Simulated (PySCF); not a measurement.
**How methods differ on the excitation energy of Po**

Po [Xe] 4f14 5d10 6s2 6p4 (3P) → Po [Xe] 4f14 5d10 6s2 6p3 7s1 (5S), as a difference of total energies. Computed with PySCF 2.14 in aug-cc-pwCVTZ-PP with ECP60MDF, with scalar relativity through the core potential. Correlated levels: valence: 5s2 5p6 5d10 frozen. The calculations carry no spin-orbit coupling.

```json
{"method": "UHF", "excitation energy (eV)": "4.092"}
{"method": "MP2 (valence)", "excitation energy (eV)": "4.430"}
{"method": "SCS-MP2 (valence)", "excitation energy (eV)": "4.626"}
{"method": "CCSD (valence)", "excitation energy (eV)": "4.534"}
{"method": "CCSD(T) (valence)", "excitation energy (eV)": "4.542"}
```

Problem. How much does correlation contribute at CCSD(T) (valence)?

Solution. 4.542 − (4.092) = 0.450 eV, measured against UHF.

Spin-orbit coupling is strong in these open shells (close to jj coupling). The scalar numbers leave it out and a first-order estimate fails, so it can dominate the gap to the real levels.

The promoted electron is Rydberg-like, and one or two diffuse shells describe it only roughly, which tends to raise the upper state.
